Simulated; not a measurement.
Question: Neutral meitnerium: order these configurations by energy. All-electron calculation, scalar-relativistic Kohn-Sham, r2SCAN, spin-polarised, spherical densities, finite nucleus; meta-GGA in the generalised Kohn-Sham scheme; Fermi nuclear charge, rms radius of each element as measured or else 0.836 A^(1/3) + 0.57 fm. Program: a radial shooting solver on a logarithmic mesh with Libxc functionals. Open shells are filled with parallel spins first. [Rn] 5f14 6d6 7s2 7p1; [Rn] 5f14 6d7 7s1 7p1; [Rn] 5f14 6d7 7s2; [Rn] 5f14 6d8 7s1.

Answer: From the lowest, in eV above it: [Rn] 5f14 6d7 7s2 0.000; [Rn] 5f14 6d8 7s1 2.483; [Rn] 5f14 6d6 7s2 7p1 4.275; [Rn] 5f14 6d7 7s1 7p1 5.908.

Run times: 4 timed runs behind this took 0.44 to 6.5 s of wall time each, on one thread (processor not recorded).
